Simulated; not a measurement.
Ag3+, configuration [Ar] 3d10 4s2 4p5 4d8 5d1 (not the ground configuration).

Method: scalar-relativistic Kohn-Sham, SOGGA, spin-unpolarised, spherical densities, finite nucleus; Fermi nuclear charge, rms radius 4.5454 fm; computed with a radial shooting solver on a logarithmic mesh with Libxc functionals.

Energy parts (eV):
| part | energy |
|---|---|
| total | -144423.199 |
| kinetic | 150035.353 |
| electron-nucleus | -347028.365 |
| Hartree | 56496.531 |
| exchange-correlation | -3926.718 |

Orbitals (lengths in bohr, moments of r in powers of bohr; r(90%) holds 90 % of the orbital's charge):
orbital	occ.	eigenvalue (eV)	r(90%)	<1/r>	<r>	<r^2>
1s	2	-25368.30	0.0558	49.41	0.03112	0.001309
2s	2	-3779.865	0.209	11.23	0.1350	0.02148
2p	6	-3396.694	0.192	10.85	0.1177	0.01691
3s	2	-734.9840	0.543	3.943	0.3687	0.1555
3p	6	-609.0838	0.553	3.757	0.3676	0.1569
3d	10	-410.3324	0.547	3.532	0.3456	0.1423
4s	2	-144.1236	1.30	1.536	0.8988	0.9133
4p	5	-106.8927	1.43	1.393	0.9740	1.082
4d	8	-52.5710	1.83	1.108	1.194	1.671
5d	1	-16.6480	5.15	0.3573	3.582	14.38

The highest occupied level is 5d at -16.648 eV. The electron density at the nucleus is 1.491e+05 e/bohr^3 (large components only). Summed over all electrons, <r^2> = 37.81 bohr^2, which gives a Langevin (diamagnetic) susceptibility term of -29.9 x 10^-6 cm^3/mol.

The run behind this took 0.15 s on one thread (processor not recorded).
